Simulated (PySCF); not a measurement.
Molecular orbitals of AlAt⁺

PBE0 at R = 2.524 Å; Al cc-pV(D+d)Z, At cc-pVDZ-PP with ECP60; scalar-relativistic core potentials (PySCF 2.14). State: ²Σ⁺ (doublet), unpaired electrons σ ↑. Only the outer orbitals are listed, counted within each symmetry, core potentials removing the inner ones.

| spin | orbital | occ. | ε (eV) | on Al (%) | main shells (%) |
| --- | --- | --- | --- | --- | --- |
| α | 7σ | 1 | -27.06 | 4 | 96 At s |
| α | 8σ | 1 | -16.94 | 61 | 60 Al s, 35 At p |
| α | 9σ | 1 | -13.38 | 62 | 37 At p, 32 Al s, 30 Al p |
| α | 4π | 1 | -13.20 | 10 | 90 At p |
| α | 4π | 1 | -13.20 | 10 | 90 At p |
| α | 5π | 0 | -7.83 | 91 | 91 Al p |
| α | 5π | 0 | -7.83 | 91 | 91 Al p |
| α | 10σ | 0 | -5.58 | 87 | 71 Al p, 14 At p, 9 Al d |
| β | 7σ | 1 | -26.72 | 5 | 95 At s |
| β | 8σ | 1 | -16.17 | 57 | 51 Al s, 39 At p |
| β | 4π | 1 | -13.09 | 9 | 90 At p |
| β | 4π | 1 | -13.09 | 9 | 90 At p |
| β | 9σ | 0 | -10.39 | 67 | 47 Al s, 33 At p, 18 Al p |
| β | 5π | 0 | -7.14 | 91 | 91 Al p |
| β | 5π | 0 | -7.14 | 91 | 91 Al p |

Task: Which are the highest filled and the lowest empty level, where do they sit, and how wide is the gap?

Result: Highest filled β 4π at -13.09 eV (in %: 90 At p); lowest empty β 9σ at -10.39 eV (in %: 47 Al s, 33 At p, 18 Al p); the gap at PBE0 is 2.70 eV.

```json
{
  "bond order (Mayer)": "1.57",
  "⟨S²⟩": "0.756",
  "charge on Al (Mulliken, basis-dependent)": "0.72",
  "charge on Al (Löwdin, basis-dependent)": "0.65",
  "dipole moment (positive dipole points towards At; it is taken about the centre of mass and depends on that origin)": "-7.64 D",
  "polarisability along the bond": "85.7 bohr³",
  "polarisability across the bond": "41.7 bohr³"
}
```

Spin–orbit coupling is left out, which matters for elements this heavy, above all for dissociation energies. The state is the lowest determinant that a PBE0 search found; another state may lie lower at other levels.
